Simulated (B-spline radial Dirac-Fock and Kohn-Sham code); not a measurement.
## How the levels of protactinium move as electrons are removed

Level of theory: ΔSCF Dirac-Fock with Breit, self-energy and vacuum polarisation, finite nucleus, configuration average; a radial finite-basis atomic code. Each ion is free and in its tabulated ground configuration. Electron correlation is not included.

Reference: Pa⁶¹⁺, [Ar] 3d10 4s2, with 1s 116420.2 eV, 2s 24852.5 eV, 2p1/2 24068.4 eV, 2p3/2 20466.4 eV, 3s 8894.1 eV, Kα1 (K-L3) 95953.8 eV, Kβ1 (K-M3) 108746.8 eV. Shifts from it, in eV (a dash: the subshell is empty, belongs to an open shell averaged over j, or its hole state is left out as unreliable):

```csv
ion,configuration,1s,2s,2p1/2,2p3/2,3s,Kα1,Kβ1
Pa⁶²⁺,[Ar] 3d10 4s1,+123.1,+109.8,+115.5,+113.4,–,+9.63,+24.20
Pa⁶³⁺,[Ar] 3d10,+252.2,+224.0,+231.9,+227.7,+195.0,+24.54,+53.90
Pa⁶⁴⁺,[Ar] 3d9,+469.4,+433.7,+444.6,+437.0,+353.6,+32.44,+117.67
Pa⁶⁵⁺,[Ar] 3d8,+689.1,+645.6,+659.5,+648.5,+513.5,+40.68,+182.64
Pa⁶⁶⁺,[Ar] 3d7,?,?,?,?,?,?,?
Pa⁶⁷⁺,[Ar] 3d6,+1136.0,+1075.7,+1096.2,+1077.8,+836.9,+58.15,+316.17
Pa⁶⁸⁺,[Ar] 3d5,+1363.1,+1293.9,+1317.9,+1295.7,+1000.5,+67.41,+384.74
Pa⁶⁹⁺,[Ar] 3d4,+1592.8,+1514.3,+1541.8,+1515.8,+1165.3,+77.01,+454.51
Pa⁷⁰⁺,[Ar] 3d3,+1824.9,+1736.9,+1768.0,+1738.0,+1331.4,+86.97,+525.50
```

**Question.** Give the missing shifts for Pa⁶⁶⁺.

**Answer.** 1s +911.3, 2s +859.5, 2p1/2 +876.7, 2p3/2 +862.1, 3s +674.6, Kα1 +49.25, Kβ1 +248.80 (eV).

Over this range K (1s) moves by +1824.9 eV and Kα1 by +87.0 eV: a line is a difference of two levels that shift in the same direction.

Values without a named source are computed, but for edge energies of neutral atoms, which are taken from tables.
